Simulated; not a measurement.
Reactions of `N[SiH2]B(N)O`.

Calculated with an electronic-structure code (gas phase, PBE0-D4/def2-TZVP geometries, no zero-point term in ΔE). CCSD(T)/CBS is the MP2 limit (def2-TZVPP, def2-QZVPP) plus CCSD(T) − MP2 in def2-TZVPP, frozen cores. This one scheme is used for every species. Functionals use def2-TZVPP. B3LYP here is the variant with VWN-RPA as its local correlation; programs differ in this. Elements past krypton have def2 core potentials. For I, Sn, Te, W outer-core shells are correlated without core-valence functions, which leaves a few kJ/mol of doubt a bond. Each species was taken in one conformer, which may not be the lowest.

```tsv
reaction	B3LYP-D4 (kcal/mol)	PBE-D4 (kcal/mol)	ωB97X-V (kcal/mol)	r2SCAN-D4 (kcal/mol)	CCSD(T)/CBS(def2) (kcal/mol)
`N[SiH2]B(N)O` + H₂O → `N[SiH2]B(O)O` + NH₃	-4.1	-4.2	-4.4	-4.8	-3.7
`N[SiH2]B(N)O` + H₂Te → `N[SiH2][TeH]` + `NBO`	-21.2	-20.3	-20.5	-21.6	-22.4
`N[SiH2]B(N)O` + `N[SiH](O)S` → `N[SiH2]S[SiH](N)O` + `NBO`	-27.4	-26.5	-26.3	-27.8	-27.5
`N[SiH2]B(N)O` → `NB(N)O[SiH3]`	-35.3	-29.7	-34.4	-34.4	-35.0
`N[SiH2]B(N)O` + `FC[NH][SnH3]` → `NB(O)NCF` + `N[SiH2][SnH3]`	-29.8	-28.7	-28.9	-30.2	-29.3
`N[SiH2]B(N)O` + `N[Si](O)(O)O` → `N[SiH2]O[Si](N)(O)O` + `NBO`	-37.5	-32.3	-36.5	-36.4	-37.2
`N[SiH2]B(N)O` + `C=N` → `C=NB(N)O` + `N[SiH3]`	-16.1	-12.7	-15.3	-15.5	-15.4
`N[SiH2]B(N)O` + `[S]=[W](=[S])([Cl])[Cl]` → `NB(O)[SiH2]Cl` + `[NH2][W](=[S])(=[S])[Cl]`	-5.0	-5.2	-6.6	-5.1	-5.1
`N[SiH2]B(N)O` + `OI` → `N[SiH2]I` + `NB(O)O`	-87.7	-83.9	-88.9	-90.7	-90.6
`N[SiH2]B(N)O` + H–F → `NB(O)[SiH2]F` + NH₃	-21.2	-19.5	-21.1	-21.3	-20.0
```

Largest T1 diagnostic: 0.022, for `[NH2][W](=[S])(=[S])[Cl]`.

Wall-clock times of runs on species here (2 to 15 atoms): PBE-D4/def2-TZVPP single point (26 runs), 0.2 to 39 s each on 2 to 4 threads, plus one NVIDIA H100 GPU for 2 of the runs; PBE0-D4/def2-TZVP vibrational analysis (22 runs), 0.8 s to 3.2 min each on 2 to 4 threads. They ran on various AMD EPYC, Arm Neoverse and Intel Xeon processors (where recorded). Some hosts and some GPUs were shared, so the times are rough. The program was a development build.
